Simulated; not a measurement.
Someone proposes this structure and relaxes it. [TiCl2(OH)]+, multiplicity 1.

```xyz
5

Ti    -0.5041     0.4061     0.3549
Cl    -1.9133    -1.0620    -0.3713
Cl    -0.3906     1.7277    -1.2671
O      1.0041    -0.3248     0.5679
H      1.8039    -0.7471     0.7157
```
Charge +1, spin multiplicity 1.

Question: Does this structure survive relaxation with PBE/def2-TZVP, unrestricted as run, and what comes out?

Answer: After 8 energy evaluations the energy has fallen by 5.05 kcal/mol and the intended bonds are there, in a shape that is pyramidal, angles summing to 333°. The end point (Cs): minimum.

Final geometry:
```xyz
5

Ti    -0.5424     0.3781     0.2596
Cl    -1.9377    -1.1339    -0.3107
Cl    -0.3412     1.8359    -1.2872
O      0.9823    -0.3048     0.6751
H      1.8390    -0.7754     0.6633
```

No other multiplicity that converged ends lower. At the end point <S²> = 0.00. Bonds are judged by distance (1.2 times the sum of covalent radii, 1.32 for bridging hydrogen, 1.5 where pieces are held stiffly; atoms across a flat four-ring of two O, N, S or halogen bridges, and doubly bridged s-block atoms, are not joined).
